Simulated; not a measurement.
System: C4H3OSe, charge 0, multiplicity 2. It need not be the lowest isomer of its formula. SMILES: Oc1[c]cc[se]1
Coordinates optimised at B3LYP-D3(BJ)/def2-TZVP:
```xyz
9

O      2.1800     0.5512    -0.7793
C      0.8920     0.6234    -0.3747
C      0.0459     1.6526    -0.4330
C     -1.3056     1.5023    -0.0433
C     -1.5995     0.2429     0.3707
Se    -0.1105    -0.9028     0.2532
H      2.6857    -0.0221    -0.1919
H     -2.0259     2.3078    -0.0508
H     -2.5380    -0.1275     0.7501
```
Charge 0, spin multiplicity 2.

Property: atomisation energy (electronic, to ground-state atoms), in eV. Cores are frozen in the correlated levels unless marked. UHF or UKS for open shells. Spin-orbit coupling is left out. The frozen core is the preceding noble-gas configuration, with the filled d and f shells of earlier blocks. Non-relativistic. The coupled-cluster limit lacks core correlation, which all-electron functionals hold. CBS marks a two-point X^-3 extrapolation of the correlation energy; Hartree-Fock from the larger set.

```csv
level,program,atomisation energy (eV)
HF/STO-3G,unnamed code,30.86
HF/cc-pVDZ,unnamed code,26.31
SVWN5/def2-TZVPD,unnamed code,47.67
r2SCAN/def2-TZVPD,unnamed code,40.33
```

Question: Estimate the value at CCSD(T)/CBS(cc-pVTZ,cc-pVQZ) as computed with an electronic-structure code.

Answer: 39.54 eV
